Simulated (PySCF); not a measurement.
In(F)3(OH2) (F3H2InO), SMILES O.[F][In]([F])[F] (of its parts, which are bonded in the computed structure), neutral, multiplicity 1.

The structure is a stationary point at PBE-D3(BJ)/def2-SVP. A frequency run showed that this geometry is not a minimum. The structure was generated by enumeration; whether it is a known compound was not checked. The def2 effective core potentials stand for the cores of In; spin–orbit coupling is left out.

All values below come from PBE-D3(BJ)/def2-SVP run with PySCF.

Frequencies are harmonic and unscaled.

Computed normal modes with their intensities:
```tsv
mode	ν (cm⁻¹)	IR (km/mol)	moving atoms (share of kinetic energy)
1	49i	0.3	F 40 %, O 36 %, H 15 %, In 9 %
2	77	3.6	F 43 %, O 40 %, In 10 %
3	112	17.6	F 87 %, In 11 %
4	113	38.2	F 87 %, In 12 %
5	160	84.1	F 70 %, In 23 %
6	310	10.0	O 79 %, In 12 %
7	391	81.1	H 95 %
8	550	2.9	F 98 %
9	572	53.1	F 80 %, In 14 %
10	606	151.0	F 68 %, H 15 %, In 13 %
11	659	246.7	H 70 %, F 14 %, O 9 %
12	688	9.8	H 85 %
13	1578	58.1	H 93 %
14	3545	46.7	H 96 %
15	3630	139.5	H 93 %
```
